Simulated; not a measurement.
Species: Yb II. Configuration: [Kr] 4d10 4f14 5s2 5p5.75 6s1 7s0.25 (fractional occupations, a model configuration).

Calculated with a radial shooting solver on a logarithmic mesh with Libxc functionals: Dirac Kohn-Sham, BLYP, spin-unpolarised, spherical densities, point nucleus; open shells are shared between the two j in proportion to 2j + 1.

Energy parts (hartree):
| part | energy |
|---|---|
| total | -14076.3215 |
| kinetic | 15642.2140 |
| electron-nucleus | -34936.7378 |
| Hartree | 5513.5013 |
| exchange-correlation | -295.2989 |

Orbitals (lengths in bohr, moments of r in powers of bohr; <r^-3> diverges for s and p1/2):
orbital     occ.  eigenvalue (hartree)       <r^4>  <r^-3>   <1/r>      <r>
1s1/2          2             -2248.485   7.552e-07       -   80.68  0.01966
2s1/2          2             -380.9885   0.0001155       -   19.48  0.08274
2p1/2          2             -363.3914  0.00007035       -   19.44  0.06871
2p3/2          4             -324.8970  0.00009806   13470   16.69  0.07622
3s1/2          2             -86.11050    0.004343       -   7.136   0.2162
3p1/2          2             -78.35172    0.003875       -   7.051   0.2061
3p3/2          4             -70.18168    0.004960    2976   6.345   0.2201
3d3/2          4             -56.98650    0.003443   509.6   6.234   0.1935
3d5/2          6             -55.20145    0.003714   441.5   6.063   0.1978
4s1/2          2             -17.19329      0.1055       -   2.986   0.4878
4p1/2          2             -14.05571      0.1176       -   2.875   0.4956
4p3/2          4             -12.20545      0.1515   673.7   2.629   0.5281
4d3/2          4              -7.04921      0.2080   99.20   2.406   0.5536
4d5/2          6              -6.71256      0.2260   84.26   2.346   0.5651
4f5/2          6              -0.46143       2.320   12.72   1.753   0.7700
4f7/2          8              -0.41287       2.789   12.05   1.719   0.7914
5s1/2          2              -2.34217       4.055       -   1.108    1.206
5p1/2    1.91667              -1.49252       7.093       -  0.9698    1.362
5p3/2    3.83333              -1.26565       9.933   80.45  0.8825    1.478
6s1/2          1              -0.38078       265.5       -  0.3682    3.425
7s1/2       0.25              -0.12923        7165       -  0.1598    7.993

The highest occupied level is 7s1/2 at -3.516 eV. Summed over all electrons, <r^2> = 66.74 bohr^2, which gives a Langevin (diamagnetic) susceptibility term of -52.9 x 10^-6 cm^3/mol. The density falls to 0.001 e/bohr^3 at r = 4.27 bohr.

Timing: the run behind this took 0.19 s on one thread (processor not recorded).
